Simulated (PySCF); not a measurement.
**Finite-field polarisability of Ne⁺ (neon, charge +1)**

[He] 2s2 2p5, 2P determinant. All numbers are calculated (PySCF 2.14, the spin-free X2C one-electron Hamiltonian (Gaussian nucleus), in dyall-av3z). Frozen: 1s2. Energy changes in a uniform field (μhartree):

| axis | F (au) | HF | MP2 | CCSD | CCSD(T) |
| --- | --- | --- | --- | --- | --- |
| x | 0.012 | -92.306 | -95.822 | -95.532 | -95.855 |
| x | 0.024 | -369.245 | -383.313 | -382.154 | -383.446 |
| y | 0.013 | -99.804 | -105.142 | -104.928 | -105.433 |
| y | 0.026 | -399.291 | -420.658 | -419.804 | -421.825 |

By symmetry the remaining axis equals y.

**Question.** Derive α along x at CCSD(T) from the two fields.

**Answer.** With ΔE = −αF²/2 − γF⁴/24, α = −(16 ΔE(F) − ΔE(2F))/(6F²) = 1.331 bohr³.

**Question.** And the mean polarisability at each level?

**Answer.** The components xx, yy, zz at CCSD(T) are 1.331, 1.248, 1.248, the third axis being equal by symmetry to one of the two computed. Means: HF 1.215, MP2 1.273, CCSD 1.270, CCSD(T) 1.276 bohr³.
